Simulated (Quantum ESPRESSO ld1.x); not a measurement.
Task: Species: Fm2+. Configuration: [Xe] 4f14 5d10 5f12 6s1.5 6p6 7p0.5 (fractional occupations, a model configuration). All-electron calculation, non-relativistic Kohn-Sham, LDA (Slater exchange, VWN5 correlation), spin-polarised, spherical densities, point nucleus; open shells are filled with parallel spins first; relativity is left out, which matters for an element this heavy. Program: ld1.x of Quantum ESPRESSO 7.5. Some entries of the table are withheld. Estimate them.

orbital  occ.  eigenvalue (hartree)  <r^2> (bohr^2)
1s up       1              -4387.93       0.0003053
1s down     1              -4387.93       0.0003053
2s up       1              -774.433        0.004657
2s down     1              -774.430        0.004657
2p up       3              -751.602        0.003410
2p down     3              -751.600        0.003410
3s up       1              -200.777         0.02771
3s down     1              -200.762         0.02771
3p up       3              -189.357         0.02516
3p down     3              -189.343         0.02516
3d up       5              -167.948         0.01888
3d down     5              -167.937         0.01887
4s up       1              -53.0601          0.1210
4s down     1              -53.0511          0.1210
4p up       3              -47.6265          0.1203
4p down     3              -47.6172          0.1203
4d up       5              -37.4309          0.1169
4d down     5              -37.4208          0.1168
4f up       7              -23.1626          0.1045
4f down     7              -23.1495          0.1045
5s up       1              -11.9687          0.4897
5s down     1              -11.9230          0.4892
5p up       3              -9.75008          0.5269
5p down     3              -9.70321          0.5263
5d up       5              -5.80450          0.6341
5d down     5              -5.75531          0.6334
6s up       1              -2.06035             (1)
6s down   0.5              -2.02160             (2)
6p up       3                   (3)           3.202
6p down     3                   (4)           3.243
5f up       7              -1.15132           1.233
5f down     5              -1.10168           1.247
7p up     0.5              -0.41207             (5)
7p down     0              -0.39221             (6)

Result: 
(1) 6s up <r^2> (bohr^2): 2.523
(2) 6s down <r^2> (bohr^2): 2.547
(3) 6p up eigenvalue (hartree): -1.45016
(4) 6p down eigenvalue (hartree): -1.41717
(5) 7p up <r^2> (bohr^2): 20.74
(6) 7p down <r^2> (bohr^2): 21.36

The run behind this took 1.2 s on one thread (processor not recorded).
